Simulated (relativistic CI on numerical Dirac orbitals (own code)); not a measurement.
What each ingredient does to the levels of No

Base calculation: Dirac-Coulomb-Breit CI, separate exchange-only KLI orbitals for each configuration, model QED (radiative potential, 1s self-energy scaled to tabulated hydrogen-like ionisation energies), valence Slater integrals scaled by 0.85, P86 correlation energy added to each configuration.

Configuration list (outside the closed core [Rn] 5f14): 7s², 7s7p, 7p², 7s7d, 6d², 7s6d, 7s8s, 7s8p, 7s9s, 7s6f, 6d7p, 7s9p, 7s8d, 7s7f, 7s5g, 7s9d. Levels of other configurations are missing.

Variants: (1) valence Slater integrals scaled by 0.75; (2) no correlation estimate; (3) configuration mixing switched off. Shifts of the energy above 7s² ¹S0, in cm⁻¹, for the lowest level and the first level of each name with at least 55 % of one term (blank where a level changes its place among those of its configuration and J or its character, or is not in the variant):

```csv
Level,Base,Δ(1),Δ(2),Δ(3)
7s² ¹S0,0.0,0.0,0.0,0.0
7s7p ³P°0,16419.3,+90.7,-1543.5,-2240.9
7s7p ³P°1,18020.5,-34.6,-1548.2,-1958.3
7s7p ³P°2,21793.3,-222.9,-1551.8,-2164.5
7s7p ¹P°1,27287.4,-795.1,-1614.4,+1206.9
7s6d ³D1,27692.9,-280.8,-544.8,-2480.9
7s6d ³D2,27739.1,-301.0,-558.5,-2442.0
7s6d ³D3,27843.7,-322.5,-556.3,-2445.5
7s6d ¹D2,30535.9,-409.3,-833.8,+1427.6
7s8s ³S1,32981.5,-435.6,-3226.6,-2535.6
7s8s ¹S0,34496.4,-592.6,-3216.8,-2144.3
7s8p ³P°0,38578.7,-467.2,-3872.3,-2593.8
7s8p ³P°1,38769.5,-466.3,-3852.9,-2607.0
7s8p ³P°2,39476.2,-429.8,-3861.3,-2590.4
```

For a near-neutral ion this model can misplace configurations by up to about 10,000 cm⁻¹ (more where the count of f electrons changes) and terms by 10 to 25 % of their spread. Rates follow the energies as ν³ (E1, M1) or ν⁵ (E2), so they and the lifetimes can be off by large factors. The fine structure of a lone outer electron comes out too small, for d and f at times inverted, and misplaced configurations move strength between like terms.

Ionisation energy from the two ground configurations alone: base 6.185 eV; no correlation estimate 5.431 eV. The NIST ASD value (measured) is 6.62621 eV. The gap of more than 2 % comes from missing correlation.

LS names give the leading component of a level, which can be under half, so a name can repeat, a term be missing and a line seem to break the LS rules.

Cost: 4 timed runs behind this took 4.8 s of wall time each, on one thread (processor not recorded).
